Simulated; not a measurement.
CH3ClFGeN, SMILES `C=[N][GeH]([F])[Cl]`, relaxed with RKS PBE-D4/def2-SVP from a rough embedded geometry. The force threshold is 0.03 eV/Å; the program also tests the step.

The species carries charge 0 and has multiplicity 1.

Start:

```xyz
8

C    -1.268   -0.212    0.949
N    -0.914   -0.266   -0.327
Ge    0.817    0.185   -0.841
F     1.012    0.031   -2.474
Cl    2.230   -1.106    0.213
H    -2.338   -0.453    1.150
H    -0.631    0.138    1.710
H     1.092    1.684   -0.378
```

| step | energy (eV) | largest force (eV/Å) | largest move (Å) |
| --- | --- | --- | --- |
| 1 | -74300.3332 | 4.688 | 0.000 |
| 2 | -74300.3862 | 2.516 | 0.194 |
| 3 | -74300.6443 | 1.409 | 0.136 |
| 4 | -74300.6902 | 0.673 | 0.111 |
| 5 | -74300.7395 | 0.300 | 0.178 |
| 6 | -74300.7596 | 0.335 | 0.090 |
| 7 | -74300.7778 | 1.060 | 0.192 |
| 8 | -74300.8392 | 0.397 | 0.200 |
| 9 | -74300.8508 | 0.470 | 0.197 |
| 10 (rejected) | -74300.8066 | 1.259 | 0.154 |
| 11 | -74300.8601 | 0.363 | 0.077 |
| 12 | -74300.8693 | 0.188 | 0.058 |
| 13 (rejected) | -74300.8686 | 0.189 | 0.111 |
| 14 | -74300.8728 | 0.096 | 0.053 |
| 15 | -74300.8737 | 0.043 | 0.029 |
| 16 | -74300.8740 | 0.045 | 0.012 |
| 17 | -74300.8742 | 0.014 | 0.011 |

End:

```xyz
8

C    -1.274   -0.315    0.865
N    -0.948    0.379   -0.155
Ge    0.818    0.429   -0.733
F     0.834   -0.375   -2.287
Cl    2.130   -0.721    0.574
H    -2.340   -0.335    1.187
H    -0.565   -0.922    1.482
H     1.345    1.862   -0.932
```

Hardware: 4 threads of an Intel Xeon 6975P-C on a shared host. Wall time 13 s, peak host memory 0.22 GiB.
